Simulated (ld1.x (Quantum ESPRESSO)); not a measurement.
# Plane-wave convergence, TM semilocal potential for protactinium

ld1.x (Quantum ESPRESSO) 7.5 input, shortened:

```
&input
   title='Pa', zed=91., rel=1, dft='PBESOL', iswitch=3,
   config='[Rn] 5f2 6d1 7s2 7p0'
 /
 &inputp
   pseudotype=1, tm=.true., lloc=1,
   nlcc=.true., rcore=1.20
 /
4
6S  1  0   2.00   0.00  2.15  2.15  0.0
6D  3  2   1.00   0.00  4.10  4.10  0.0
5F  4  3   2.00   0.00  1.90  1.90  0.0
6P  2  1   6.00   0.00  2.50  2.50  0.0
 &test
   configts(1)='5f2 6s2 6p6 6d1 7s2 7p0'
 /
```

Occupied shells without a wave of their own: 7s. They enter only through the test configuration that unscreens the potential, and ld1.x also counts them in the model core charge.

The pseudo-atom Hamiltonian at the reference potential is diagonalised in spherical Bessel functions j_l(qr) that vanish at 20 bohr, with q² up to the cutoff. All-electron valence levels (Ry): 6s -3.3612, 7s -0.3082, 6d -0.1754, 5f -0.1744, 6p -1.6475, 7p -0.0839.

Q: How do the lowest levels (Ry) of each channel move with the cutoff, and are there ghosts?

A:

```csv
cutoff (Ry),s #1,s #2,d #1,f #1,p #1,p #2,Σ f·Δε (mRy)
8,-3.2317,-0.2551,-0.0727,0.1161,-1.5899,-0.0111,1055.9
12,-3.3338,-0.2601,-0.0753,0.1160,-1.5930,-0.0120,820.5
18,-3.3697,-0.2692,-0.0754,0.1160,-1.6026,-0.0123,672.7
21,-3.3699,-0.2703,-0.0754,0.1160,-1.6038,-0.0124,662.9
30,-3.3758,-0.2707,-0.0754,0.1158,-1.6041,-0.0125,648.0
40,-3.3805,-0.2713,-0.0754,0.0455,-1.6044,-0.0125,494.8
50,-3.3807,-0.2715,-0.0754,-0.1171,-1.6044,-0.0125,168.9
60,-3.3809,-0.2715,-0.0754,-0.1756,-1.6044,-0.0125,51.2
70,-3.3810,-0.2715,-0.0754,-0.1956,-1.6045,-0.0125,11.0
90,-3.3810,-0.2715,-0.0754,-0.2009,-1.6045,-0.0125,0.3
110,-3.3810,-0.2715,-0.0754,-0.2010,-1.6045,-0.0125,0.1
400,-3.3810,-0.2715,-0.0754,-0.2011,-1.6045,-0.0125,0.0
```

Result: no extra level below or beside the all-electron valence levels (s, d, f, p tested); the semilocal form is local in each channel, so this says nothing of the separable form that plane-wave codes build from it; 10 mRy is reached at 80 Ry and 1 mRy at 90 Ry.

The potential misses its own reference levels by up to 1.4 eV, so it is not fit for use. ld1.x takes every shell without a wave as core, so the model core holds the 7s electrons as well and exchange and correlation see them twice. This cancels in the reference configuration, but the file is broken for other ones, and its errors say nothing about a proper core correction. 2 of 7 tests not solved or not reliable.

Run time: the run behind this took 2.6 s on one thread (processor not recorded).
